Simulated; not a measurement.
Fr75+, 12 electrons, occupied as [Ne] 3s2. All-electron calculation, Dirac Kohn-Sham, LB94 model potential, spin-unpolarised, spherical densities, finite nucleus; Fermi nuclear charge, rms radius 5.6951 fm. Program: a radial shooting solver on a logarithmic mesh with Libxc functionals.

Unscreened Slater integrals over Kohn-Sham orbitals (cm^-1). Large and small components are both included. Empty in this configuration: 3p1/2.

integral,value
"F0(3s1/2,3s1/2)",1339200
"F0(3s1/2,2p3/2)",1741300
"G1(3s1/2,2p3/2)",182900
"F0(3s1/2,2p1/2)",1799600
"G1(3s1/2,2p1/2)",187940
"F0(3s1/2,2s1/2)",1736300
"G0(3s1/2,2s1/2)",173140
"F0(3s1/2,3p1/2)",1385600
"G1(3s1/2,3p1/2)",839480
"F0(2p3/2,2p3/2)",3411500
"F2(2p3/2,2p3/2)",1622900
"F0(2p3/2,2p1/2)",3690200
"G2(2p3/2,2p1/2)",1551400
"F0(2p3/2,2s1/2)",3319200
"G1(2p3/2,2s1/2)",1880800
"F0(2p3/2,3p1/2)",1874500
"G2(2p3/2,3p1/2)",210840
"F0(2p1/2,2p1/2)",4079000
"F0(2p1/2,2s1/2)",3581400
"G1(2p1/2,2s1/2)",1792500
"F0(2p1/2,3p1/2)",1952000
"G0(2p1/2,3p1/2)",238550
"F0(2s1/2,2s1/2)",3287600
"F0(2s1/2,3p1/2)",1857700
"G1(2s1/2,3p1/2)",164830
"F0(3p1/2,3p1/2)",1445200

Time and hardware: the run behind this needed 0.09 s (wall time) on one thread (processor not recorded).
